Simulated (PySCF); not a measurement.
Steps of a relaxation of ReO3(CN)

ReO3(CN) (singlet). PySCF 2.14.0, RKS B3LYP, Re def2-SVP with ECP60, O def2-SVP, C def2-SVP, N def2-SVP; non-relativistic Hamiltonian with scalar-relativistic core potentials where named; density fitting; no spin-orbit coupling. Origin of the start: displaced along the imaginary mode. Columns: position (Å) and force (eV/Å). Energies are counted from the last step; some of the 25 steps are shown. Forces carry noise of the integration grid, about 0.01 to 0.03 eV/Å.

Run from Python with OMP_NUM_THREADS=2. Where DIIS fails, smearing, a level shift and second-order steps follow.
It took 74 s on 2 threads of Intel(R) Xeon(R) 6975P-C (Granite Rapids), on a shared host, from the converged density of the start.

```xyz
6
step 0  E = 4.732 eV
Re    0.0000    0.2875    0.0083     0.00   -1.54    0.35
O     1.5914   -0.4218   -0.2002    -0.94    0.64   -0.89
O     0.0000    1.9855    0.1106     0.00   -0.17    0.52
O    -1.5914   -0.4218   -0.2002     0.94    0.64   -0.89
C     0.0000   -2.1416    0.2500     0.00   -2.30    0.28
N     0.0000   -3.3073    0.0052     0.00    2.73    0.64
```

```xyz
6
step 8  E = 0.529 eV
Re    0.0000   -0.0871   -0.0416     0.00    1.39   -0.68
O     1.4113   -0.1836   -1.0016    -0.52    0.22    0.17
O     0.0000    1.4030    0.8366     0.00   -1.37   -0.17
O    -1.4113   -0.1836   -1.0016     0.52    0.22    0.17
C     0.0000   -1.9372    0.8163     0.00   -1.78   -0.69
N     0.0000   -3.0312    0.3657     0.00    1.33    1.21
```

```xyz
6
step 16  E = 0.034 eV
Re    0.0000   -0.0910   -0.1994     0.00    0.17    0.27
O     1.3920    0.0370   -1.1639     0.22   -0.01   -0.09
O     0.0000    1.1015    1.0205     0.00   -0.16   -0.02
O    -1.3920    0.0370   -1.1639    -0.22   -0.01   -0.09
C     0.0000   -1.9789    0.6328     0.00   -0.23   -0.23
N     0.0000   -3.1252    0.8477     0.00    0.24    0.17
```

Problem. Where does the relaxation end?

Solution. It converges at step 24 in C3v:
```xyz
6
step 24  E = 0
Re    0.0000   -0.0954   -0.2385
O     1.4044    0.0788   -1.1862
O     0.0000    0.9990    1.0667
O    -1.4044    0.0788   -1.1862
C     0.0000   -2.0018    0.5383
N     0.0000   -3.0789    0.9797
```

Problem. How did the contacts change?

Solution. 
| contact | start (Å) | end (Å) |
| --- | --- | --- |
| Re1–O2 (O) | 1.755 | 1.703 |
| Re1–O3 (O) | 1.701 | 1.703 |
| Re1–O4 (O) | 1.755 | 1.703 |
| Re1–C5 (CN) | 2.441 | 2.059 |
